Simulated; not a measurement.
Reactions of `F[CH]1[CH2][Al]1[SiH3]`.

Gas-phase electronic energies from the program, PBE0-D4/def2-TZVP geometries. CCSD(T)/CBS adds triple-zeta CCSD(T) − MP2 to the extrapolated MP2 energy (def2 sets, frozen cores). This one scheme is used for every species. Functionals use def2-TZVPP. B3LYP here is the variant with VWN-RPA as its local correlation; programs differ in this. Elements past krypton have def2 core potentials. For Ge, Te outer-core shells are correlated without core-valence functions, which leaves a few kJ/mol of doubt a bond. Scalar relativity is left out up to krypton. Each species was taken in one conformer, which may not be the lowest.

| reaction | CCSD(T)/CBS(def2) (kJ/mol) |
| --- | --- |
| `F[CH]1[CH2][Al]1[SiH3]` + H₂O → `[OH][Al]1[CH2][CH]1F` + SiH₄ | ? |
| `F[CH]1[CH2][Al]1[SiH3]` + `C[NH][GeH3]` → `C[NH][GeH2][SiH3]` + `F[CH]1[CH2][AlH]1` | 3 |
| `F[CH]1[CH2][Al]1[SiH3]` + `CCN` → `CCN[SiH3]` + `F[CH]1[CH2][AlH]1` | -28 |
| `F[CH]1[CH2][Al]1[SiH3]` → `F/[C]([AlH2])=C\[SiH3]` | -86 |
| `F[CH]1[CH2][Al]1[SiH3]` + `[SiH3][TeH]` → `F[CH]1[CH2][AlH]1` + `[SiH3][SiH2][TeH]` | ? |
| `F[CH]1[CH2][Al]1[SiH3]` + `OC[SiH2]O` → `OC[SiH2]O[SiH3]` + `F[CH]1[CH2][AlH]1` | -92 |

Problem. Fill in the missing values. (Best estimate.)

Solution. Computed: `F[CH]1[CH2][Al]1[SiH3]` + H₂O → `[OH][Al]1[CH2][CH]1F` + SiH₄: -109.6 kJ/mol; `F[CH]1[CH2][Al]1[SiH3]` + `[SiH3][TeH]` → `F[CH]1[CH2][AlH]1` + `[SiH3][SiH2][TeH]`: +10.1 kJ/mol.

Largest T1 diagnostic: 0.014, for `F[CH]1[CH2][Al]1[SiH3]`.

Wall times of runs on species here (3 to 13 atoms): PBE0-D4/def2-TZVPP single point (14 runs), 0.2 to 10 s each; PBE0-D4/def2-TZVP relaxation (14 runs), 0.8 s to 1.7 min each; PBE0-D4/def2-TZVP vibrational analysis (10 runs), 0.8 s to 5.2 min each; CCSD(T)/def2-TZVPP single point (14 runs), 0.3 s to 4.7 min each. They ran on 2 to 4 threads of various AMD EPYC and Arm Neoverse processors (where recorded). Some hosts were shared, so the times are rough. The program was a development build.
